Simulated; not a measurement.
`C[BH][Al]([CH3])[F]` + `OB(O)O[SiH3]` → `COB(O)O[SiH3]` + `C[BH][AlH][F]`  (substitution at a C–Al bond)

Gas-phase electronic energies from the program, PBE0-D4/def2-TZVP geometries. CCSD(T)/CBS is the MP2 limit (def2-TZVPP, def2-QZVPP) plus CCSD(T) − MP2 in def2-TZVPP, frozen cores. Functionals use def2-TZVPP. One conformer a species, not always the lowest.

| level | ΔE (kJ/mol) |
| --- | --- |
| B2PLYP | 112.7 |
| CCSD(T)/def2-TZVPP | 112.1 |

Task: What does CCSD(T)/CBS give? (Estimate.)

Result: The calculation gave: +114.9 kJ/mol. The listed levels differ from it by -2.2, -2.8 kJ/mol.

Largest T1 diagnostic among the species: 0.012.

In def2-TZVPP, CCSD(T) changes the Hartree–Fock value by +11.6 kJ/mol (the triples alone add +0.6 kJ/mol) and MP2 changes it by +18.6 kJ/mol.

CCSD(T)/CBS has its own doubt, a few kJ/mol and more with outer-core shells, so smaller differences from it don't rank the levels.

Wall-clock times of runs on species here: PBE0-D4/def2-TZVP vibrational analysis (3 runs), 88 s to 2.5 min each. They ran on 2 to 4 threads of various AMD EPYC and Arm Neoverse processors. Shared hosts; development build.
